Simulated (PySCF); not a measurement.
# A computed series [M(H2CO)]3+

Computed with PySCF 2.14.0, PBE0, def2-SVP on the ligands, density fitting, scalar-relativistic core potentials, no spin-orbit coupling, vacuum. Each member is relaxed from one template within its symmetry. Distances are means of the shortest metal–ligand contacts, charges and spins Mulliken's; removal energies are rigid, with the ligand's formal charge and no counterpoise, so too large; for an anion taken off a cation in vacuum most of it is the attraction of opposite charges, and multiply charged cations can part far more cheaply with an electron moved from ligand to metal. lcecp potentials hold a fixed number of 4f electrons in the core, out of states, spins and gaps.

```json
{"metal": "La", "basis on the metal": "lcecp-1-SVP with ECP46", "point group": "C2v", "M–H2CO (Å)": "2.215", "charge on M (e)": "2.52", "removal of one H2CO (eV)": "5.53", "strongest infrared band, degenerate modes summed (cm⁻¹)": "1576", "unstable modes (below −25 cm⁻¹)": "0"}
{"metal": "Ac", "basis on the metal": "Stuttgart RSC 1997 with ECP60", "point group": "C2v", "M–H2CO (Å)": "2.287", "charge on M (e)": "2.53", "removal of one H2CO (eV)": "5.10", "strongest infrared band, degenerate modes summed (cm⁻¹)": "1602", "unstable modes (below −25 cm⁻¹)": "0"}
```

(1) Order these by the M–H2CO distance, lowest first.
A. Pr, lcecp-1-SVP with ECP48
B. Sm, lcecp-1-SVP with ECP51
C. Lu, lcecp-1-SVP with ECP60
D. Tb, lcecp-1-SVP with ECP54
E. Er, lcecp-1-SVP with ECP57

(2) What else do they give?

One start shape was tried for each, so a minimum needn't be the lowest isomer.

Answers

(1) C (2.009), E (2.038), D (2.079), B (2.121), A (2.173).

(2) 
```
metal      basis on the metal  point group  M–H2CO (Å)  charge on M (e)  removal of one H2CO (eV)  strongest infrared band, degenerate modes summed (cm⁻¹)  unstable modes (below −25 cm⁻¹)
   Pr  lcecp-1-SVP with ECP48          C2v       2.173             2.49                      5.80                                                     1565                                0
   Sm  lcecp-1-SVP with ECP51          C2v       2.121             2.46                      6.13                                                     1438                                0
   Tb  lcecp-1-SVP with ECP54          C2v       2.079             2.45                      6.42                                                     1436                                0
   Er  lcecp-1-SVP with ECP57          C2v       2.038             2.43                      6.69                                                     1435                                0
   Lu  lcecp-1-SVP with ECP60          C2v       2.009             2.40                      6.92                                                     1436                                0
```

Run times: 28 timed runs behind this (inputs of 5 atoms) needed 0.1 s to 3.8 min of wall time each (median 12 s), on 2 threads of various Arm Neoverse and Intel Xeon processors. The hosts were shared with other jobs.
